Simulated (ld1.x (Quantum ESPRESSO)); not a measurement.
How hard is this lutetium TM potential?

```
Element                 : Lu (Z = 71)
Generator               : ld1.x (Quantum ESPRESSO) 7.5
Type                    : norm-conserving Troullier–Martins (Kleinman–Bylander form)
Functional              : PBE
Relativity              : scalar-relativistic
Frozen core             : [Xe] 4f14
Valence charge          : 3
Reference configuration : 5d1 6s1.5 6p0 (charge +0.5)
Partial waves           : 6s (bound): rc 2.90 bohr; 6p (bound, empty): rc 3.50 bohr; 5d (bound): rc 2.65 bohr
Local potential         : all-electron potential smoothed inside 3.10 bohr (lloc = -2)
Core correction         : none
```

The pseudo-atom Hamiltonian at the reference potential is diagonalised in spherical Bessel functions j_l(qr) that vanish at 20 bohr, with q² up to the cutoff. All-electron valence levels (Ry): 6s -0.5391, 6p -0.2627, 5d -0.3421.

**Question.** How do the lowest levels (Ry) of each channel move with the cutoff, and are there ghosts?

**Answer.**

| cutoff (Ry) | s #1 | s #2 | p #1 | d #1 | d #2 | f #1 | Σ f·Δε (mRy) |
| --- | --- | --- | --- | --- | --- | --- | --- |
| 8 | -0.5371 | -0.1063 | -0.2626 | -0.2271 | -0.0272 | 0.0200 | 118.0 |
| 10 | -0.5381 | -0.1066 | -0.2627 | -0.2684 | -0.0332 | 0.0200 | 75.2 |
| 12 | -0.5388 | -0.1067 | -0.2627 | -0.3024 | -0.0370 | 0.0200 | 40.2 |
| 15 | -0.5390 | -0.1068 | -0.2627 | -0.3242 | -0.0392 | 0.0200 | 18.1 |
| 21 | -0.5391 | -0.1068 | -0.2627 | -0.3411 | -0.0406 | 0.0200 | 1.0 |
| 25 | -0.5391 | -0.1068 | -0.2627 | -0.3419 | -0.0407 | 0.0200 | 0.2 |
| 30 | -0.5391 | -0.1068 | -0.2627 | -0.3420 | -0.0407 | 0.0200 | 0.0 |
| 35 | -0.5391 | -0.1068 | -0.2627 | -0.3420 | -0.0407 | 0.0200 | 0.0 |
| 400 | -0.5391 | -0.1068 | -0.2627 | -0.3421 | -0.0407 | 0.0200 | 0.0 |

Result: no extra level below or beside the all-electron valence levels (s, p, d, f tested); 10 mRy is reached at 18 Ry and 1 mRy at 25 Ry.

Run time: the calculation behind this took 4.2 s (wall time) on one thread (processor not recorded).
